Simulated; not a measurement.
# Nudged elastic band run: H$_{5}$N$_{2}$PSi

Input:

```yaml
crystal:
  periodic: [false, false, false]
  atoms:
    - { symbol: "N", position_ang: [-1.021408, 1.2505, -0.319128] }
    - { symbol: Si, position_ang: [0.402267, 0.431875, 0.223691] }
    - { symbol: "N", position_ang: [0.863377, -0.948495, -0.682379] }
    - { symbol: P, position_ang: [0.697941, -1.655836, 0.998345] }
    - { symbol: H, position_ang: [-1.803768, 0.697148, -0.678561] }
    - { symbol: H, position_ang: [-1.353728, 2.064825, 0.204361] }
    - { symbol: H, position_ang: [1.370765, 1.480257, 0.680727] }
    - { symbol: H, position_ang: [1.607379, -1.236517, -1.320866] }
    - { symbol: H, position_ang: [-0.674326, -2.129955, 0.876708] }
basis:
  gaussian: { orbitals: def2-SVP }
hamiltonian:
  xc: pbe
neb:
  order_check: false
  images: 7
  f_tol: 0.05
  max_iterations: 60
  optimiser: fire
  climbing: immediate
  final_atoms:
    - { symbol: "N", position_ang: [-1.02252424, 1.25184985, -0.31664183] }
    - { symbol: Si, position_ang: [0.39917128, 0.4289046, 0.22172087] }
    - { symbol: "N", position_ang: [0.85124824, -0.95332997, -0.69084873] }
    - { symbol: P, position_ang: [0.69848433, -1.65699888, 0.99641253] }
    - { symbol: H, position_ang: [-1.35280734, 2.06622062, 0.20759947] }
    - { symbol: H, position_ang: [-1.80489534, 0.70348994, -0.6833522] }
    - { symbol: H, position_ang: [1.37375615, 1.47259452, 0.67683503] }
    - { symbol: H, position_ang: [1.61830385, -1.22472343, -1.31031] }
    - { symbol: H, position_ang: [-0.67223792, -2.13420526, 0.88148287] }
  initial_path:
    images:
      - { positions_ang: [[-1.021408, 1.2505, -0.319128], [0.402267, 0.431875, 0.223691], [0.863377, -0.948495, -0.682379], [0.697941, -1.655836, 0.998345], [-1.803768, 0.697148, -0.678561], [-1.353728, 2.064825, 0.204361], [1.370765, 1.480257, 0.680727], [1.607379, -1.236517, -1.320866], [-0.674326, -2.129955, 0.876708]] }
      - { positions_ang: [[-0.98593912, 1.22504, -0.29343666], [0.40749432, 0.45935707, 0.30112062], [0.80151592, -0.87635528, -0.66651063], [0.64498421, -1.6583055, 0.92052268], [-1.77264267, 0.8217918, -0.40334008], [-1.31918145, 1.6670973, -0.07769044], [1.44638097, 1.4475352, 0.5967982], [1.61987399, -1.0858942, -1.22047], [-0.75398717, -2.04646438, 0.8259043]] }
      - { positions_ang: [[-0.95047024, 1.19958, -0.26774531], [0.41272164, 0.48683915, 0.37855024], [0.73965484, -0.80421557, -0.65064225], [0.59202741, -1.66077499, 0.84270037], [-1.74151733, 0.94643559, -0.12811916], [-1.2846349, 1.26936961, -0.35974188], [1.52199694, 1.41481339, 0.5128694], [1.63236898, -0.93527141, -1.12007399], [-0.83364835, -1.96297377, 0.77510059]] }
      - { positions_ang: [[-0.91500135, 1.17412, -0.24205397], [0.41794896, 0.51432122, 0.45597986], [0.67779376, -0.73207585, -0.63477388], [0.53907062, -1.66324449, 0.76487805], [-1.710392, 1.07107939, 0.14710177], [-1.25008835, 0.87164191, -0.64179333], [1.59761291, 1.38209159, 0.4289406], [1.64486398, -0.78464861, -1.01967799], [-0.91330952, -1.87948315, 0.72429689]] }
      - { positions_ang: [[-0.87953247, 1.14866, -0.21636263], [0.42317628, 0.54180329, 0.53340948], [0.61593268, -0.65993614, -0.61890551], [0.48611382, -1.66571399, 0.68705574], [-1.67926667, 1.19572319, 0.42232269], [-1.21554179, 0.47391421, -0.92384477], [1.67322888, 1.34936979, 0.3450118], [1.65735897, -0.63402581, -0.91928199], [-0.99297069, -1.79599253, 0.67349318]] }
      - { positions_ang: [[-0.91528041, 1.17445746, -0.24143243], [0.41717503, 0.51357862, 0.45548733], [0.67476157, -0.7332846, -0.63689131], [0.53920645, -1.66353521, 0.76439493], [-1.59765183, 1.41334755, 0.36864188], [-1.36288018, 0.53130814, -0.86372163], [1.5983607, 1.38017597, 0.42796761], [1.64759519, -0.78170022, -1.01703899], [-0.9127875, -1.88054571, 0.72549061]] }
      - { positions_ang: [[-0.95102836, 1.20025492, -0.26650223], [0.41117378, 0.48535395, 0.37756518], [0.73359046, -0.80663305, -0.65487712], [0.59229907, -1.66135643, 0.84173413], [-1.516037, 1.6309719, 0.31496108], [-1.51021857, 0.58870207, -0.80359848], [1.52349251, 1.41098216, 0.51092341], [1.63783141, -0.92937462, -1.11479599], [-0.83260431, -1.9650989, 0.77748803]] }
      - { positions_ang: [[-0.9867763, 1.22605239, -0.29157203], [0.40517253, 0.45712927, 0.29964302], [0.79241935, -0.87998151, -0.67286292], [0.6453917, -1.65917765, 0.91907333], [-1.43442217, 1.84859626, 0.26128027], [-1.65755696, 0.64609601, -0.74347534], [1.44862433, 1.44178834, 0.59387922], [1.62806763, -1.07704902, -1.212553], [-0.75242112, -2.04965208, 0.82948545]] }
      - { positions_ang: [[-1.02252424, 1.25184985, -0.31664183], [0.39917128, 0.4289046, 0.22172087], [0.85124824, -0.95332997, -0.69084873], [0.69848433, -1.65699888, 0.99641253], [-1.35280734, 2.06622062, 0.20759947], [-1.80489534, 0.70348994, -0.6833522], [1.37375615, 1.47259452, 0.67683503], [1.61830385, -1.22472343, -1.31031], [-0.67223792, -2.13420526, 0.88148287]] }
```

Run as:

```bash
$ dft run input.yaml --threads 1 --pin off --max-ram 2048MiB --backend cpu --events-out ev --progress --plain --runs-dir out
```

Output, in part (warnings, iteration lines, the closing report on the highest movable image, with atoms numbered from 0):

```
NEB end point (image 0): max|allowed force component| = 9.012e-3 eV/Å (the criterion of neb.relax_end_points is 1.000e-2)
NEB end point (image 8): max|allowed force component| = 1.219e-2 eV/Å (the criterion of neb.relax_end_points is 1.000e-2)
NEB iter   1: max|band force component| = 4.564e2 eV/Å  barrier→ = 74.6245 eV  barrier← = 74.6246 eV  CI = image 2  Δτ_max = 0.2000 Å  (253 SCF iters)
NEB iter   2: max|band force component| = 4.343e1 eV/Å  barrier→ = 12.0481 eV  barrier← = 12.0482 eV  CI = image 2  Δτ_max = 0.2000 Å  (217 SCF iters)
NEB iter   3: max|band force component| = 1.147e1 eV/Å  barrier→ = 7.4130 eV  barrier← = 7.4131 eV  CI = image 2  Δτ_max = 0.2000 Å  (227 SCF iters)
NEB iter   4: max|band force component| = 6.354e0 eV/Å  barrier→ = 3.4927 eV  barrier← = 3.4928 eV  CI = image 2  Δτ_max = 0.1081 Å  (228 SCF iters)
NEB iter   5: max|band force component| = 7.585e0 eV/Å  barrier→ = 2.4679 eV  barrier← = 2.4679 eV  CI = image 2  Δτ_max = 0.0297 Å  (217 SCF iters)
NEB iter   6: max|band force component| = 5.320e0 eV/Å  barrier→ = 2.2037 eV  barrier← = 2.2038 eV  CI = image 2  Δτ_max = 0.0500 Å  (213 SCF iters)
NEB iter   7: max|band force component| = 2.772e0 eV/Å  barrier→ = 1.8455 eV  barrier← = 1.8456 eV  CI = image 2  Δτ_max = 0.0519 Å  (217 SCF iters)
NEB iter   8: max|band force component| = 3.661e0 eV/Å  barrier→ = 1.4936 eV  barrier← = 1.4936 eV  CI = image 2  Δτ_max = 0.0150 Å  (216 SCF iters)
NEB iter   9: max|band force component| = 2.792e0 eV/Å  barrier→ = 1.3619 eV  barrier← = 1.3620 eV  CI = image 2  Δτ_max = 0.0268 Å  (197 SCF iters)
NEB iter  10: max|band force component| = 2.211e0 eV/Å  barrier→ = 1.1775 eV  barrier← = 1.1775 eV  CI = image 2  Δτ_max = 0.0346 Å  (217 SCF iters)
NEB iter  11: max|band force component| = 3.196e0 eV/Å  barrier→ = 0.9812 eV  barrier← = 0.9813 eV  CI = image 2  Δτ_max = 0.0392 Å  (217 SCF iters)
NEB iter  12: max|band force component| = 3.364e0 eV/Å  barrier→ = 0.7629 eV  barrier← = 0.7630 eV  CI = image 2  Δτ_max = 0.0427 Å  (215 SCF iters)
NEB iter  13: max|band force component| = 2.470e0 eV/Å  barrier→ = 0.5453 eV  barrier← = 0.5453 eV  CI = image 4  Δτ_max = 0.0488 Å  (212 SCF iters)
NEB iter  14: max|band force component| = 9.814e-1 eV/Å  barrier→ = 0.4854 eV  barrier← = 0.4854 eV  CI = image 4  Δτ_max = 0.0536 Å  (212 SCF iters)
NEB iter  15: max|band force component| = 1.036e0 eV/Å  barrier→ = 0.4245 eV  barrier← = 0.4246 eV  CI = image 4  Δτ_max = 0.0582 Å  (209 SCF iters)
NEB iter  16: max|band force component| = 1.460e0 eV/Å  barrier→ = 0.3681 eV  barrier← = 0.3682 eV  CI = image 4  Δτ_max = 0.0093 Å  (207 SCF iters)
NEB iter  17: max|band force component| = 1.004e0 eV/Å  barrier→ = 0.3634 eV  barrier← = 0.3635 eV  CI = image 4  Δτ_max = 0.0150 Å  (186 SCF iters)
NEB iter  18: max|band force component| = 6.317e-1 eV/Å  barrier→ = 0.3546 eV  barrier← = 0.3547 eV  CI = image 4  Δτ_max = 0.0164 Å  (209 SCF iters)
NEB iter  19: max|band force component| = 9.413e-1 eV/Å  barrier→ = 0.3423 eV  barrier← = 0.3423 eV  CI = image 4  Δτ_max = 0.0054 Å  (209 SCF iters)
NEB iter  20: max|band force component| = 5.204e-1 eV/Å  barrier→ = 0.3385 eV  barrier← = 0.3386 eV  CI = image 4  Δτ_max = 0.0082 Å  (186 SCF iters)
NEB iter  21: max|band force component| = 3.986e-1 eV/Å  barrier→ = 0.3312 eV  barrier← = 0.3313 eV  CI = image 4  Δτ_max = 0.0091 Å  (200 SCF iters)
NEB iter  22: max|band force component| = 5.805e-1 eV/Å  barrier→ = 0.3206 eV  barrier← = 0.3207 eV  CI = image 4  Δτ_max = 0.0104 Å  (201 SCF iters)
NEB iter  23: max|band force component| = 6.107e-1 eV/Å  barrier→ = 0.3073 eV  barrier← = 0.3074 eV  CI = image 4  Δτ_max = 0.0120 Å  (205 SCF iters)
NEB iter  24: max|band force component| = 3.803e-1 eV/Å  barrier→ = 0.2918 eV  barrier← = 0.2919 eV  CI = image 4  Δτ_max = 0.0131 Å  (205 SCF iters)
NEB iter  25: max|band force component| = 4.809e-1 eV/Å  barrier→ = 0.2744 eV  barrier← = 0.2745 eV  CI = image 4  Δτ_max = 0.0167 Å  (204 SCF iters)
NEB iter  26: max|band force component| = 8.009e-1 eV/Å  barrier→ = 0.2538 eV  barrier← = 0.2539 eV  CI = image 4  Δτ_max = 0.0206 Å  (211 SCF iters)
NEB iter  27: max|band force component| = 4.494e-1 eV/Å  barrier→ = 0.2305 eV  barrier← = 0.2306 eV  CI = image 4  Δτ_max = 0.0254 Å  (210 SCF iters)
NEB iter  28: max|band force component| = 3.719e-1 eV/Å  barrier→ = 0.2051 eV  barrier← = 0.2051 eV  CI = image 4  Δτ_max = 0.0305 Å  (208 SCF iters)
NEB iter  29: max|band force component| = 3.083e-1 eV/Å  barrier→ = 0.1788 eV  barrier← = 0.1789 eV  CI = image 4  Δτ_max = 0.0039 Å  (208 SCF iters)
NEB iter  30: max|band force component| = 2.277e-1 eV/Å  barrier→ = 0.1765 eV  barrier← = 0.1766 eV  CI = image 4  Δτ_max = 0.0057 Å  (176 SCF iters)
NEB iter  31: max|band force component| = 3.658e-1 eV/Å  barrier→ = 0.1720 eV  barrier← = 0.1721 eV  CI = image 4  Δτ_max = 0.0083 Å  (193 SCF iters)
NEB iter  32: max|band force component| = 2.270e-1 eV/Å  barrier→ = 0.1657 eV  barrier← = 0.1658 eV  CI = image 4  Δτ_max = 0.0108 Å  (206 SCF iters)
NEB iter  33: max|band force component| = 2.122e-1 eV/Å  barrier→ = 0.1579 eV  barrier← = 0.1580 eV  CI = image 4  Δτ_max = 0.0132 Å  (205 SCF iters)
NEB iter  34: max|band force component| = 2.337e-1 eV/Å  barrier→ = 0.1488 eV  barrier← = 0.1489 eV  CI = image 4  Δτ_max = 0.0152 Å  (212 SCF iters)
NEB iter  35: max|band force component| = 1.729e-1 eV/Å  barrier→ = 0.1390 eV  barrier← = 0.1390 eV  CI = image 4  Δτ_max = 0.0192 Å  (210 SCF iters)
NEB iter  36: max|band force component| = 2.277e0 eV/Å  barrier→ = 0.1347 eV  barrier← = 0.1348 eV  CI = image 3  Δτ_max = 0.0325 Å  (209 SCF iters)
NEB iter  37: max|band force component| = 1.974e0 eV/Å  barrier→ = 0.1345 eV  barrier← = 0.1345 eV  CI = image 3  Δτ_max = 0.0618 Å  (179 SCF iters)
NEB iter  38: max|band force component| = 1.481e0 eV/Å  barrier→ = 0.1342 eV  barrier← = 0.1342 eV  CI = image 3  Δτ_max = 0.0242 Å  (185 SCF iters)
NEB iter  39: max|band force component| = 1.411e0 eV/Å  barrier→ = 0.1340 eV  barrier← = 0.1340 eV  CI = image 3  Δτ_max = 0.0457 Å  (180 SCF iters)
NEB iter  40: max|band force component| = 1.150e0 eV/Å  barrier→ = 0.1337 eV  barrier← = 0.1338 eV  CI = image 3  Δτ_max = 0.0166 Å  (176 SCF iters)
NEB iter  41: max|band force component| = 9.635e-1 eV/Å  barrier→ = 0.1336 eV  barrier← = 0.1336 eV  CI = image 3  Δτ_max = 0.0148 Å  (178 SCF iters)
NEB iter  42: max|band force component| = 8.770e-1 eV/Å  barrier→ = 0.1334 eV  barrier← = 0.1335 eV  CI = image 3  Δτ_max = 0.0281 Å  (162 SCF iters)
NEB iter  43: max|band force component| = 7.025e-1 eV/Å  barrier→ = 0.1332 eV  barrier← = 0.1333 eV  CI = image 3  Δτ_max = 0.0384 Å  (171 SCF iters)
NEB iter  44: max|band force component| = 4.541e-1 eV/Å  barrier→ = 0.1329 eV  barrier← = 0.1330 eV  CI = image 3  Δτ_max = 0.0443 Å  (183 SCF iters)
NEB iter  45: max|band force component| = 3.006e-1 eV/Å  barrier→ = 0.1325 eV  barrier← = 0.1326 eV  CI = image 3  Δτ_max = 0.0441 Å  (182 SCF iters)
NEB iter  46: max|band force component| = 2.898e-1 eV/Å  barrier→ = 0.1321 eV  barrier← = 0.1321 eV  CI = image 3  Δτ_max = 0.0048 Å  (182 SCF iters)
NEB iter  47: max|band force component| = 2.598e-1 eV/Å  barrier→ = 0.1320 eV  barrier← = 0.1321 eV  CI = image 3  Δτ_max = 0.0092 Å  (145 SCF iters)
NEB iter  48: max|band force component| = 2.083e-1 eV/Å  barrier→ = 0.1319 eV  barrier← = 0.1319 eV  CI = image 3  Δτ_max = 0.0126 Å  (163 SCF iters)
NEB iter  49: max|band force component| = 1.494e-1 eV/Å  barrier→ = 0.1317 eV  barrier← = 0.1317 eV  CI = image 3  Δτ_max = 0.0147 Å  (165 SCF iters)
NEB iter  50: max|band force component| = 1.967e-1 eV/Å  barrier→ = 0.1314 eV  barrier← = 0.1315 eV  CI = image 3  Δτ_max = 0.0153 Å  (181 SCF iters)
NEB iter  51: max|band force component| = 2.368e-1 eV/Å  barrier→ = 0.1312 eV  barrier← = 0.1313 eV  CI = image 3  Δτ_max = 0.0149 Å  (191 SCF iters)
NEB iter  52: max|band force component| = 2.333e-1 eV/Å  barrier→ = 0.1309 eV  barrier← = 0.1310 eV  CI = image 3  Δτ_max = 0.0166 Å  (189 SCF iters)
NEB iter  53: max|band force component| = 1.837e-1 eV/Å  barrier→ = 0.1306 eV  barrier← = 0.1307 eV  CI = image 3  Δτ_max = 0.0227 Å  (190 SCF iters)
NEB iter  54: max|band force component| = 8.760e-2 eV/Å  barrier→ = 0.1303 eV  barrier← = 0.1304 eV  CI = image 3  Δτ_max = 0.0268 Å  (198 SCF iters)
NEB iter  55: max|band force component| = 9.911e-2 eV/Å  barrier→ = 0.1300 eV  barrier← = 0.1301 eV  CI = image 3  Δτ_max = 0.0027 Å  (211 SCF iters)
NEB iter  56: max|band force component| = 8.208e-2 eV/Å  barrier→ = 0.1300 eV  barrier← = 0.1300 eV  CI = image 3  Δτ_max = 0.0047 Å  (151 SCF iters)
NEB iter  57: max|band force component| = 4.504e-2 eV/Å  barrier→ = 0.1299 eV  barrier← = 0.1300 eV  CI = image 3  Δτ_max = 0.0000 Å  (354 SCF iters)
Total energy: -20208.29339454 eV, -742.6410845761 hartree
Atom 0 at    -1.059973     1.316762    -0.115004 Å, force     0.001983     0.003570    -0.006916 eV/Å
Atom 1 at     0.423659     0.483798     0.261031 Å, force    -0.004380    -0.002123    -0.000337 eV/Å
Atom 2 at     0.829763    -0.904204    -0.732915 Å, force     0.001576    -0.001745     0.002246 eV/Å
Atom 3 at     0.609722    -1.620427     0.948940 Å, force     0.005017    -0.002196     0.001485 eV/Å
Atom 4 at    -1.868507     1.053863     0.456743 Å, force    -0.001541     0.030697     0.008942 eV/Å
Atom 5 at    -1.333397     1.267569    -1.103230 Å, force    -0.007388    -0.004737    -0.009570 eV/Å
Atom 6 at     1.530983     1.419405     0.627369 Å, force    -0.005357    -0.004003     0.007267 eV/Å
Atom 7 at     1.746956    -1.092221    -1.153216 Å, force     0.000430     0.000822    -0.002409 eV/Å
Atom 8 at    -0.790707    -1.970744     0.793179 Å, force     0.009660    -0.020286    -0.000708 eV/Å
Dipole moment:    -0.167027     0.136856    -0.150150 e Å
```

The forces met the threshold. Another band between the same ends (7 images) ends at a top of the same energy, where a vibrational analysis finds 1 clearly imaginary mode.

Final band (atoms are numbered from 1 in the order of the input):

| image | path coordinate (Å) | energy (kcal/mol) | dihedral H6–N1–Si2–P4 (°) |
| --- | --- | --- | --- |
| 0 | 0.00 | 0.0 | 116 |
| 1 | 0.78 | 1.1 | 172 |
| 2 | 1.55 | 2.1 | -136 |
| 3 | 2.32 | 3.0 | -92 |
| 4 | 2.65 | 2.5 | -75 |
| 5 | 2.97 | 1.7 | -59 |
| 6 | 3.29 | 0.9 | -45 |
| 7 | 3.60 | 0.3 | -34 |
| 8 | 3.92 | 0.0 | -26 |

The run took 12 min on 1 thread of Intel(R) Xeon(R) Platinum 8488C (Sapphire Rapids) (shared host), peak memory 0.14 GiB.
